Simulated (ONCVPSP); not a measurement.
## LDA (Perdew-Wang 92) ONCV dataset for americium (Am), scalar-relativistic all-electron reference.

Input for ONCVPSP 4.0.1:

```
# ATOM AND REFERENCE CONFIGURATION
# atsym  z   nc   nv     iexc    psfile
  Am 95.00   12    5  -001012      upf
#
#   n    l    f
    1    0    2.00
    2    0    2.00
    2    1    6.00
    3    0    2.00
    3    1    6.00
    3    2   10.00
    4    0    2.00
    4    1    6.00
    4    2   10.00
    4    3   14.00
    5    0    2.00
    5    1    6.00
    5    2   10.00
    5    3    7.00
    6    0    2.00
    6    1    6.00
    7    0    1.00
#
# PSEUDOPOTENTIAL AND OPTIMIZATION
# lmax
    3
#
#   l,   rc,      ep,       ncon, nbas, qcut
    0    2.45    0.00    4    7    4.30
    1    2.00    0.00    4    8    4.60
    2    1.30    0.00    4    9   12.50
    3    1.30    0.00    3    8   11.60
#
# LOCAL POTENTIAL
# lloc, lpopt,  rc(5),   dvloc0
    4    5    0.90    0.00
#
# VANDERBILT-KLEINMAN-BYLANDER PROJECTORs
# l, nproj, debl
    0    3    0.70
    1    2    2.90
    2    2    0.90
    3    2    3.90
#
# MODEL CORE CHARGE
# icmod, fcfact, rcfact
    0    0.00    0.00
#
# LOG DERIVATIVE ANALYSIS
# epsh1, epsh2, depsh
   -6.00    5.00    0.04
#
# OUTPUT GRID
# rlmax, drl
    6.00    0.01
#
# TEST CONFIGURATIONS
# ncnf
    4
# nvcnf
#   n    l    f
    5
    5    2   10.00
    5    3    7.00
    6    0    2.00
    6    1    6.00
    7    0    2.00
#
    5
    5    2   10.00
    5    3    7.00
    6    0    2.00
    6    1    6.00
    7    0    0.00
#
    5
    5    2   10.00
    5    3    6.00
    6    0    2.00
    6    1    6.00
    7    0    0.00
#
    5
    5    2   10.00
    5    3    5.00
    6    0    2.00
    6    1    6.00
    7    0    0.00
#
```

Command:

```bash
oncvpsp.x < Am.dat > Am.out
```

Resulting log (shortened: citation, most of the input echo, consistency checks and plot data are left out):

```
ONCVPSP  (Optimized Norm-Conservinng Vanderbilt PSeudopotential)
scalar-relativistic version 4.0.1

#   n    l    f        energy (Ha)
    1    0    2.00    -4.6148098E+03
    2    0    2.00    -8.7376267E+02
    2    1    6.00    -7.1698608E+02
    3    0    2.00    -2.2301115E+02
    3    1    6.00    -1.7987055E+02
    3    2   10.00    -1.4443357E+02
    4    0    2.00    -5.7997918E+01
    4    1    6.00    -4.3934707E+01
    4    2   10.00    -3.0479853E+01
    4    3   14.00    -1.6440084E+01
    5    0    2.00    -1.3217378E+01
    5    1    6.00    -8.7853629E+00
    5    2   10.00    -4.3189757E+00
    5    3    7.00    -3.3204705E-01
    6    0    2.00    -2.1125089E+00
    6    1    6.00    -1.0816389E+00
    7    0    1.00    -3.4291945E-01

Reference configufation results
  iterations    31
  all-electron total energy (Ha)   -3.03752424D+04

Begin loop to  construct optimized pseudo wave functions
and semi-local pseudopoentials for all angular momenta

   Wellstate for l =  0  n =  8
     eigenvalue =   0.3571
     asymptotic potential =   0.8571
     half-point radius =  5.3323

Calculating optimized projector #   1

 for l=   0

    Fraction of norm inside rc  0.979077
    Optimizing pswf for qcut=   4.30 a_B^-1,  ecut=   9.24 Ha
    Residual kinetic energy error=  4.72D-05 Ha

    Energy error per electron        Cutoff
         Ha          eV             Ha
         0.01000     0.27211        2.73
         0.00100     0.02721        6.55
         0.00010     0.00272        8.90
         0.00001     0.00027       19.16

Calculating optimized projector #   2

 for l=   0

    Fraction of norm inside rc  0.127190
    Optimizing pswf for qcut=   4.30 a_B^-1,  ecut=   9.24 Ha
    Residual kinetic energy error=  1.46D-04 Ha

    Energy error per electron        Cutoff
         Ha          eV             Ha
         0.01000     0.27211        2.63
         0.00100     0.02721        7.09
         0.00010     0.00272        9.94
         0.00001     0.00027       25.55

Calculating optimized projector #   3

 for l=   0

    Fraction of norm inside rc  0.144121
    Optimizing pswf for qcut=   4.30 a_B^-1,  ecut=   9.24 Ha
    Residual kinetic energy error=  3.56D-04 Ha

    Energy error per electron        Cutoff
         Ha          eV             Ha
         0.01000     0.27211        3.16
         0.00100     0.02721        8.25
         0.00010     0.00272       12.38
         0.00001     0.00027       24.68

   Wellstate for l =  1  n =  8
     eigenvalue =   1.8184
     asymptotic potential =   2.3184
     half-point radius =  3.5711

Calculating optimized projector #   1

 for l=   1

    Fraction of norm inside rc  0.709955
    Optimizing pswf for qcut=   4.60 a_B^-1,  ecut=  10.58 Ha
    Residual kinetic energy error=  1.22D-03 Ha

    Energy error per electron        Cutoff
         Ha          eV             Ha
         0.01000     0.27211        4.43
         0.00100     0.02721       11.61
         0.00010     0.00272       46.34
         0.00001     0.00027       54.88

Calculating optimized projector #   2

 for l=   1

    Fraction of norm inside rc  0.091182
    Optimizing pswf for qcut=   4.60 a_B^-1,  ecut=  10.58 Ha
    Residual kinetic energy error=  3.10D-03 Ha

    Energy error per electron        Cutoff
         Ha          eV             Ha
         0.01000     0.27211        8.43
         0.00100     0.02721       14.58
         0.00010     0.00272       51.95
         0.00001     0.00027       65.02

WARNING wellstate: negative energy specified for n= 6 l=  2
WARNING scattering state with energy  0.25000000
WARNING will be used for the first projector

   Wellstate for l =  2  n =  7
     eigenvalue =   0.2500
     asymptotic potential =   0.7500
     half-point radius =  6.1874

Calculating optimized projector #   1

 for l=   2

    Fraction of norm inside rc  0.939233
    Optimizing pswf for qcut=  12.51 a_B^-1,  ecut=  78.30 Ha
    Residual kinetic energy error=  6.61D-08 Ha

    Energy error per electron        Cutoff
         Ha          eV             Ha
         0.01000     0.27211       42.80
         0.00100     0.02721       52.12
         0.00010     0.00272       60.30
         0.00001     0.00027       66.97

Calculating optimized projector #   2

 for l=   2

    Fraction of norm inside rc  0.023841
    Optimizing pswf for qcut=  12.51 a_B^-1,  ecut=  78.30 Ha
    Residual kinetic energy error=  9.06D-09 Ha

    Energy error per electron        Cutoff
         Ha          eV             Ha
         0.01000     0.27211       30.85
         0.00100     0.02721       41.70
         0.00010     0.00272       51.08
         0.00001     0.00027       59.15

   Wellstate for l =  3  n =  7
     eigenvalue =   3.5680
     asymptotic potential =   4.0680
     half-point radius =  2.7485

Calculating optimized projector #   1

 for l=   3

    Fraction of norm inside rc  0.573208
    Optimizing pswf for qcut=  11.61 a_B^-1,  ecut=  67.43 Ha
    Residual kinetic energy error=  9.45D-06 Ha

    Energy error per electron        Cutoff
         Ha          eV             Ha
         0.01000     0.27211       45.80
         0.00100     0.02721       54.35
         0.00010     0.00272       60.85
         0.00001     0.00027       69.08

Calculating optimized projector #   2

 for l=   3

    Fraction of norm inside rc  0.068376
    Optimizing pswf for qcut=  11.61 a_B^-1,  ecut=  67.43 Ha
    Residual kinetic energy error=  2.74D-05 Ha

    Energy error per electron        Cutoff
         Ha          eV             Ha
         0.01000     0.27211       46.05
         0.00100     0.02721       56.00
         0.00010     0.00272       63.29
         0.00001     0.00027       84.85

Construct Vanderbilt / Kleinmman-Bylander projectors

B matrix Hermiticity error, ll=   0
   1   2    2.0156E-04
   1   3   -2.8711E-04
   2   3    3.2285E-05

  Orthonormal projector coefficients  2.7363E+01  4.7771E+00  8.3376E-01

B matrix Hermiticity error, ll=   1
   1   2   -3.4548E-04

  Orthonormal projector coefficients  1.6169E+01  1.6861E+00

B matrix Hermiticity error, ll=   2
   1   2   -7.2686E-04

  Orthonormal projector coefficients  1.1084E+01  1.7244E+00

B matrix Hermiticity error, ll=   3
   1   2   -7.2131E-04

  Orthonormal projector coefficients  6.1542E+00 -3.8701E+00

Pseudoatom total energy -291.533883

Diagnostic tests using Vanderbilt-Kleinman-Bylander pseudopotentials
  1 or more projectors used as specified by nproj input data

   l    rcore       rmatch      e in        delta e   norm test  slope test

   0   2.4549369   2.5294741  -2.1125089   0.0000010   1.0001720   1.0001602
   0   2.4549369   2.5294741  -0.3429195   0.0000010   1.0000270   1.0000226
   0   2.4549369   2.5294741   0.3570805   0.0000076   1.0001574   1.0001574

   1   2.0031293   2.0639487  -1.0816389  -0.0000041   1.0001023   1.0001147
   1   2.0031293   2.0639487   1.8183611   0.0000443   1.0003490   1.0003490

   2   1.3021301   1.3416656  -4.3189757   0.0000165   1.0003767   1.0004018
   2   1.3021301   1.3416656   0.2500000   0.0001699   1.0005882   1.0005882

   3   1.3021301   1.3416656  -0.3320471  -0.0000322   1.0001622   1.0000062
   3   1.3021301   1.3416656   3.5679529  -0.0000201   1.0006437   1.0006437

 Testing for bound ghosts
   n   l    E NL Schr. Eq   E Basis Diag.   E Cutoff

       0                      -12.724926     44.05  WARNING - GHOST(-)
   1   0       -2.112508       -2.112475     44.05
   2   0       -0.342918       -0.335962     44.05

       1                       -7.195028     75.46  WARNING - GHOST(-)
   2   1       -1.081643       -1.081581     75.46

   3   2       -4.318959       -4.318958    262.84

   4   3       -0.332079       -0.322473    228.99

 Testing for highly-localized positive-energy ghosts
       l    <radius>/rc     E Basis Diag.   E Cutoff

       0        0.654220        8.307151     44.05  WARNING - GHOST(+)

Test configuration 0

   n   l     f        eae           eps        diff
   1   0  2.0000-4614.80977242
   2   0  2.0000 -873.76267357
   2   1  6.0000 -716.98608010
   3   0  2.0000 -223.01115262
   3   1  6.0000 -179.87054601
   3   2 10.0000 -144.43357493
   4   0  2.0000  -57.99791792
   4   1  6.0000  -43.93470695
   4   2 10.0000  -30.47985302
   4   3 14.0000  -16.44008368
   5   0  2.0000  -13.21737774
   5   1  6.0000   -8.78536294
   5   2 10.0000   -4.31897567   -4.31895917    1.65D-05
   5   3  7.0000   -0.33204705   -0.33207928   -3.22D-05
   6   0  2.0000   -2.11250886   -2.11250789    9.74D-07
   6   1  6.0000   -1.08163886   -1.08164293   -4.07D-06
   7   0  1.0000   -0.34291945   -0.34291845    1.01D-06

    Total energies and differences
      AE_ref= -3.03752424D+04  AE_tst= -3.03752424D+04  dif=  0.00D+00
      PS_ref= -2.91533883D+02  PS_tst= -2.91533883D+02  dif= -2.84D-13
      PSP excitation error=  2.84D-13

Test configuration 1

   n   l     f        eae           eps        diff
   1   0  2.0000-4614.57610807
   2   0  2.0000 -873.53005961
   2   1  6.0000 -716.75343041
   3   0  2.0000 -222.77950156
   3   1  6.0000 -179.63889725
   3   2 10.0000 -144.20188972
   4   0  2.0000  -57.76609930
   4   1  6.0000  -43.70285977
   4   2 10.0000  -30.24801059
   4   3 14.0000  -16.20834745
   5   0  2.0000  -12.98543317
   5   1  6.0000   -8.55319186
   5   2 10.0000   -4.08630574   -4.08514315    1.16D-03
   5   3  7.0000   -0.09870784   -0.09848476    2.23D-04
   6   0  2.0000   -1.87694600   -1.87728730   -3.41D-04
   6   1  6.0000   -0.84631552   -0.84652465   -2.09D-04
   7   0  2.0000   -0.14947894   -0.14950129   -2.23D-05

    Total energies and differences
      AE_ref= -3.03752424D+04  AE_tst= -3.03754865D+04  dif= -2.44D-01
      PS_ref= -2.91533883D+02  PS_tst= -2.91778136D+02  dif= -2.44D-01
      PSP excitation error=  1.98D-04

Test configuration 2

   n   l     f        eae           eps        diff
   1   0  2.0000-4615.07847315
   2   0  2.0000 -874.02980899
   2   1  6.0000 -717.25325919
   3   0  2.0000 -223.27690081
   3   1  6.0000 -180.13628831
   3   2 10.0000 -144.69937010
   4   0  2.0000  -58.26387050
   4   1  6.0000  -44.20069206
   4   2 10.0000  -30.74582642
   4   3 14.0000  -16.70590695
   5   0  2.0000  -13.48338045
   5   1  6.0000   -9.05163493
   5   2 10.0000   -4.58584808   -4.58783824   -1.99D-03
   5   3  7.0000   -0.59885266   -0.59935828   -5.06D-04
   6   0  2.0000   -2.38254119   -2.38229790    2.43D-04
   6   1  6.0000   -1.34986667   -1.34958158    2.85D-04

    Total energies and differences
      AE_ref= -3.03752424D+04  AE_tst= -3.03747965D+04  dif=  4.46D-01
      PS_ref= -2.91533883D+02  PS_tst= -2.91087705D+02  dif=  4.46D-01
      PSP excitation error= -3.05D-04

Test configuration 3

   n   l     f        eae           eps        diff
   1   0  2.0000-4615.61658699
   2   0  2.0000 -874.57639953
   2   1  6.0000 -717.79932061
   3   0  2.0000 -223.83235652
   3   1  6.0000 -180.69171789
   3   2 10.0000 -145.25446205
   4   0  2.0000  -58.81744569
   4   1  6.0000  -44.75386994
   4   2 10.0000  -31.29895991
   4   3 14.0000  -17.26003343
   5   0  2.0000  -14.03346039
   5   1  6.0000   -9.59844408
   5   2 10.0000   -5.12529943   -5.12484630    4.53D-04
   5   3  6.0000   -1.09513086   -1.09378893    1.34D-03
   6   0  2.0000   -2.86997703   -2.87765557   -7.68D-03
   6   1  6.0000   -1.79986219   -1.79977619    8.60D-05

    Total energies and differences
      AE_ref= -3.03752424D+04  AE_tst= -3.03739536D+04  dif=  1.29D+00
      PS_ref= -2.91533883D+02  PS_tst= -2.90246572D+02  dif=  1.29D+00
      PSP excitation error=  1.49D-03

Test configuration 4

   n   l     f        eae           eps        diff
   1   0  2.0000-4616.22734490
   2   0  2.0000 -875.19773590
   2   1  6.0000 -718.41998640
   3   0  2.0000 -224.46495622
   3   1  6.0000 -181.32424447
   3   2 10.0000 -145.88659350
   4   0  2.0000  -59.44622984
   4   1  6.0000  -45.38191790
   4   2 10.0000  -31.92683588
   4   3 14.0000  -17.88928978
   5   0  2.0000  -14.65448312
   5   1  6.0000  -10.21423889
   5   2 10.0000   -5.73028273   -5.72506200    5.22D-03
   5   3  5.0000   -1.65019684   -1.64500607    5.19D-03
   6   0  2.0000   -3.40476324   -3.42339139   -1.86D-02
   6   1  6.0000   -2.29086614   -2.29045606    4.10D-04

    Total energies and differences
      AE_ref= -3.03752424D+04  AE_tst= -3.03725835D+04  dif=  2.66D+00
      PS_ref= -2.91533883D+02  PS_tst= -2.88881330D+02  dif=  2.65D+00
      PSP excitation error=  6.32D-03
```

Note: ghosts flagged at negative energy: s at -346.3 eV, p at -195.8 eV; GHOST(+) flagged for s at 226.0 eV. A true bound ghost makes a file unfit for plane-wave use.

The run took about 5.2 s on one core of a shared server CPU.
